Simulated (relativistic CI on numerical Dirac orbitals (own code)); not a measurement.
## Calculated levels, Ds52+

Computed by Dirac-Coulomb-Breit CI, orbitals from a KLI potential per configuration, QED by a radiative potential, unscaled Slater integrals (own radial code, finite nucleus).

Configurations in the expansion (outside the closed core [Ar] 3d10): 4s²4p⁶4d¹⁰4f¹², 4s²4p⁶4d⁹4f¹³, 4s²4p⁶4d¹⁰4f¹¹5s, 4s²4p⁶4d⁸4f¹⁴, 4s²4p⁶4d¹⁰4f¹⁰5s², 4s²4p⁵4d¹⁰4f¹³, 4s²4p⁶4d¹⁰4f¹¹5p, 4s²4p⁶4d¹⁰4f¹⁰5s5p, 4s²4p⁶4d⁹4f¹²5s, 4s²4p⁶4d¹⁰4f¹¹5d, 4s²4p⁶4d⁹4f¹¹5s², 4s²4p⁴4d¹⁰4f¹⁴, 4s²4p⁶4d¹⁰4f¹⁰5s5d, 4s²4p⁶4d¹⁰4f¹⁰5p², 4s²4p⁶4d⁸4f¹³5s, 4s4p⁶4d¹⁰4f¹³, 4s²4p⁶4d¹⁰4f¹¹5f, 4s²4p⁶4d⁹4f¹²5p, 4s²4p⁵4d⁹4f¹⁴, 4s²4p⁶4d¹⁰4f¹¹6s, 4s²4p⁶4d¹⁰4f¹¹5g, 4s²4p⁶4d⁸4f¹³5d, 4s²4p⁵4d¹⁰4f¹¹5s², 4s²4p⁵4d¹⁰4f¹²5s, 4p⁶4d¹⁰4f¹⁴, 4s²4p⁶4d¹⁰4f¹¹6d, 4s4p⁶4d⁹4f¹⁴, 4s²4p⁶4d¹⁰4f¹¹7s, 4s²4p⁴4d¹⁰4f¹³5s, 4s4p⁵4d¹⁰4f¹⁴, 4s²4p⁴4d¹⁰4f¹³5p, 4p⁶4d¹⁰4f¹³5s. Levels of other configurations are missing.

```
No.  Configuration  Term  J  E (10³ cm⁻¹)    %  Landé g
 41    4f¹¹(2D°)5s   ¹D°  2        3810.4   39    0.993
 42    4f¹¹(2P°)5s   ³P°  0        3811.9   76         
 43    4f¹¹(2P°)5s   ³P°  1        3819.9   46    1.296
 44    4f¹¹(2I°)5s   ³I°  7        3823.7   71    1.094
 45    4f¹¹(2I°)5s   ³I°  6        3824.0   57    1.011
 46    4f¹¹(2I°)5s   ¹I°  6        3834.8   51    1.052
 47    4f¹¹(2I°)5s   ³I°  5        3835.0   47    0.949
 48    4f¹¹(2L°)5s   ³L°  9        3836.8  100    1.102
 49    4f¹¹(4D°)5s   ⁵D°  2        3841.1   36    1.072
 50    4f¹¹(4D°)5s   ⁵D°  4        3842.4   62    1.348
 51    4f¹¹(2D°)5s   ³D°  1        3845.0   63    0.751
 52    4f¹¹(2L°)5s   ¹L°  8        3846.2   53    0.997
 53    4f¹¹(4D°)5s   ³D°  2        3850.8   35    0.862
 54    4f¹¹(2F°)5s   ³F°  3        3853.0   21    1.081
 55    4f¹¹(4D°)5s   ³D°  3        3862.5   55    1.205
 56    4f¹¹(2H°)5s   ³H°  4        3894.2   57    0.886
 57    4f¹¹(2G°)5s   ³G°  5        3895.7   37    1.079
 58    4f¹¹(2G°)5s   ³G°  3        3942.2   78    0.818
 59    4f¹¹(2G°)5s   ³G°  4        3945.7   41    1.073
 60  4s²4p⁶4d⁹4f¹³   ³H°  6        3987.9  100    1.157
 61    4f¹¹(4I°)5s   ⁵I°  5        3997.4   56    0.933
 62    4f¹¹(4I°)5s   ⁵I°  6        3998.9   38    1.078
 63  4s²4p⁶4d⁹4f¹³   ³F°  4        4004.8   62    1.141
 64    4f¹¹(4I°)5s   ⁵I°  4        4026.6   40    0.886
 65    4f¹¹(4I°)5s   ³I°  5        4032.0   39    1.057
 66    4f¹¹(2F°)5s   ³F°  2        4035.9   90    0.667
 67    4f¹¹(2F°)5s   ³F°  3        4042.8   54    1.058
 68    4f¹¹(4F°)5s   ⁵F°  3        4059.5   28    1.060
 69    4f¹¹(4F°)5s   ⁵F°  2        4059.6   40    1.131
 70    4f¹¹(4F°)5s   ⁵F°  1        4070.5   36    0.924
```

Energies count from the lowest computed level; ° marks odd parity. Percentages are summed over parent terms; the parents shown are those of the largest component, closed shells are left out there.

The mean weight of the leading LS term, summed over parents, in these 30 levels is 54 %, and that of the leading jj configuration (from the same eigenvectors) 98 %, so jj coupling describes them better and the LS labels are nominal.

At this charge energies of transitions that change n are usually good to better than 1 %, and those within a shell (Δn = 0) to a few per cent.

LS names give the leading component of a level, which can be under half, so a name can repeat, a term be missing and a line seem to break the LS rules.

Time and hardware: the calculation behind this took 9.2 s of wall time on one thread (processor not recorded).
